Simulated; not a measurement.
Ac2+, configuration [Rn] 7p1 (not the ground configuration).

Method: scalar-relativistic Kohn-Sham, r2SCAN, spin-polarised, spherical densities, finite nucleus; open shells are filled with parallel spins first (spin-orbit coupling, left out, can overturn this in heavy ions); meta-GGA in the generalised Kohn-Sham scheme; Fermi nuclear charge, rms radius 5.6697 fm; computed with a radial shooting solver on a logarithmic mesh with Libxc functionals.

Energy parts (hartree):
total: -25693.7744
kinetic: 29796.1000
electron-nucleus: -64629.4713
Hartree: 9584.3709
exchange-correlation: -444.7739

Orbitals (lengths in bohr, moments of r in powers of bohr; <r^-3> diverges for s and p1/2):
orbital  occ.  eigenvalue (hartree)      <r>  <r^-3>
1s up       1             -3936.927  0.01433       -
1s down     1             -3936.926  0.01433       -
2s up       1             -728.5667  0.06020       -
2s down     1             -728.5667  0.06020       -
2p up       3             -612.1181  0.05562   41320
2p down     3             -612.1179  0.05562   41320
3s up       1             -182.6319   0.1552       -
3s down     1             -182.6318   0.1552       -
3p up       3             -149.8935   0.1587    9917
3p down     3             -149.8933   0.1587    9917
3d up       5             -119.8940   0.1443    1131
3d down     5             -119.8938   0.1443    1131
4s up       1             -46.11450   0.3376       -
4s down     1             -46.11420   0.3376       -
4p up       3             -35.36496   0.3621    2555
4p down     3             -35.36465   0.3621    2555
4d up       5             -23.97010   0.3772   263.8
4d down     5             -23.96975   0.3772   263.8
4f up       7             -11.73212   0.3789   57.58
4f down     7             -11.73174   0.3788   57.58
5s up       1             -10.37282   0.7160       -
5s down     1             -10.37206   0.7160       -
5p up       3              -7.13380   0.8053   566.5
5p down     3              -7.13323   0.8052   566.5
5d up       5              -3.56865   0.9607   46.50
5d down     5              -3.56758   0.9604   46.52
6s up       1              -2.08597    1.599       -
6s down     1              -2.08296    1.602       -
6p up       3              -1.30622    1.929   92.91
6p down     3              -1.30496    1.929   92.56
7p up       1              -0.40821    4.678   13.52

The highest occupied level is 7p up at -11.108 eV. Spin moment in Bohr magnetons: 1. Summed over all electrons, <r^2> = 76.47 bohr^2, which gives a Langevin (diamagnetic) susceptibility term of -60.6 x 10^-6 cm^3/mol. The spin density at the nucleus is 3.772 e/bohr^3 (1s -0.225, 2s 0.127, 3s 0.172, 4s 0.155, 5s 0.584, 6s 2.958).

Run time: the run behind this took 0.27 s on one thread (processor not recorded).
